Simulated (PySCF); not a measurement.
Isomers of C3H7N. Gas-phase values, no solvent. One relaxed conformer stands for each flexible species; it need not be the lowest. Strings in code marks are SMILES.

Computed with PBE-D3(BJ)/def2-TZVP // PBE0-D3(BJ)/def2-TZVP in PySCF 2.14.0. All candidates: neutral, multiplicity 1. 

- HOMO = -5.54 eV
- LUMO = -0.65 eV
- HOMO–LUMO gap = 4.89 eV

Which member has these values?
A. `C=NCC` (C–N–C–C torsion 121°)
B. `C=CCN`
C. `C=CNC` (C–C–N–C torsion 152°)
D. `[H]/N=C\CC` (C–C–C–N torsion 122°)

B, `C=CCN`. The others give `C=CNC` (C–C–N–C torsion 152°): -4.62 eV, -0.01 eV, 4.60 eV; `[H]/N=C\CC` (C–C–C–N torsion 122°): -5.94 eV, -1.17 eV, 4.77 eV; `C=NCC` (C–N–C–C torsion 121°): -5.84 eV, -1.41 eV, 4.43 eV
